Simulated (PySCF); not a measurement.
B(F)3(OMe2) (C2H6BF3O), SMILES COC.FB(F)F (of its parts, which are bonded in the computed structure), neutral, multiplicity 1.

The structure is a stationary point at PBE-D3(BJ)/def2-SVP. The isomer is the one that the SMILES or the coordinates give; other isomers of the formula were not compared.

All values below come from PBE-D3(BJ)/def2-SVP (PySCF).

Harmonic, unscaled wavenumbers; measured fundamentals usually lie a few per cent lower.

Computed normal modes with their intensities:
| mode | ν (cm⁻¹) | IR (km/mol) | moving atoms (share of kinetic energy) |
|---|---|---|---|
| 1 | 56 | 0.4 | C 43 %, F 35 %, H 21 % |
| 2 | 138 | 1.9 | H 42 %, F 32 %, C 14 %, O 10 % |
| 3 | 194 | 0.0 | H 83 %, C 9 % |
| 4 | 217 | 0.1 | F 44 %, H 30 %, C 22 % |
| 5 | 228 | 1.2 | H 68 %, F 19 %, C 10 % |
| 6 | 249 | 18.5 | F 35 %, C 30 %, O 13 %, H 11 %, B 11 % |
| 7 | 313 | 4.1 | F 51 %, C 24 %, O 14 %, H 10 % |
| 8 | 352 | 11.2 | O 42 %, F 38 %, H 15 % |
| 9 | 442 | 31.9 | H 34 %, O 33 %, C 29 % |
| 10 | 479 | 9.3 | F 80 %, B 9 % |
| 11 | 483 | 0.9 | F 84 %, B 9 % |
| 12 | 599 | 286.3 | B 59 %, F 39 % |
| 13 | 807 | 154.8 | F 72 %, C 12 %, B 11 % |
| 14 | 920 | 11.2 | C 43 %, O 23 %, H 18 %, F 10 % |
| 15 | 1061 | 39.1 | H 43 %, C 36 %, O 21 % |
| 16 | 1113 | 2.1 | H 81 %, C 18 % |
| 17 | 1143 | 31.5 | H 39 %, O 33 %, C 27 % |
| 18 | 1161 | 2.1 | H 71 %, C 18 %, O 11 % |
| 19 | 1224 | 6.1 | H 58 %, C 24 %, O 17 % |
| 20 | 1274 | 300.5 | B 75 %, F 22 % |
| 21 | 1298 | 324.4 | B 72 %, F 20 % |
| 22 | 1385 | 10.2 | H 85 % |
| 23 | 1400 | 7.6 | H 96 % |
| 24 | 1401 | 4.8 | H 90 %, C 9 % |
| 25 | 1419 | 6.6 | H 96 % |
| 26 | 1427 | 14.1 | H 92 % |
| 27 | 1435 | 22.0 | H 94 % |
| 28 | 2968 | 17.6 | H 97 % |
| 29 | 2973 | 29.7 | H 97 % |
| 30 | 3065 | 30.4 | H 90 %, C 10 % |
| 31 | 3070 | 0.0 | H 90 %, C 10 % |
| 32 | 3133 | 0.0 | H 90 %, C 10 % |
| 33 | 3133 | 0.1 | H 90 %, C 10 % |
